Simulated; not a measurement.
Species: the curium ion Cm6+. Configuration: [Hg] 5f5 6p5 (not the ground configuration). Method: non-relativistic Kohn-Sham, PBE, spin-polarised, spherical densities, point nucleus; open shells are filled with parallel spins first (spin-orbit coupling, left out, can overturn this in heavy ions); relativity is left out, which matters for an element this heavy; computed with a radial shooting solver on a logarithmic mesh with Libxc functionals.

Unscreened Slater integrals over Kohn-Sham orbitals (hartree). They are taken over the spin-up orbitals.

| integral | value |
|---|---|
| F0(5f,5f) | 0.88338 |
| F2(5f,5f) | 0.45208 |
| F4(5f,5f) | 0.29983 |
| F6(5f,5f) | 0.22187 |
| F0(5f,6p) | 0.65388 |
| F2(5f,6p) | 0.27340 |
| G2(5f,6p) | 0.13876 |
| G4(5f,6p) | 0.11059 |
| F0(5f,6s) | 0.69341 |
| G3(5f,6s) | 0.15105 |
| F0(5f,5d) | 0.98237 |
| F2(5f,5d) | 0.49289 |
| F4(5f,5d) | 0.32587 |
| G1(5f,5d) | 0.60426 |
| G3(5f,5d) | 0.37777 |
| G5(5f,5d) | 0.27119 |
| F0(6p,6p) | 0.56529 |
| F2(6p,6p) | 0.31342 |
| F0(6p,6s) | 0.58646 |
| G1(6p,6s) | 0.40856 |
| F0(6p,5d) | 0.68504 |
| F2(6p,5d) | 0.22985 |
| G1(6p,5d) | 0.059810 |
| G3(6p,5d) | 0.060665 |
| F0(6s,6s) | 0.61126 |
| F0(6s,5d) | 0.73104 |
| G2(6s,5d) | 0.080056 |
| F0(5d,5d) | 1.1263 |
| F2(5d,5d) | 0.59910 |
| F4(5d,5d) | 0.40987 |

Derived for the open shells (J is the average intra-shell exchange parameter used in DFT+U). 5f: F4/F2 = 0.663, F6/F2 = 0.491, J = (286 F2 + 195 F4 + 250 F6)/6435 = 0.03780 hartree. 6p: J = F2/5 = 0.06268 hartree.

Timing: the run behind this needed 0.19 s of wall time on one thread (processor not recorded).
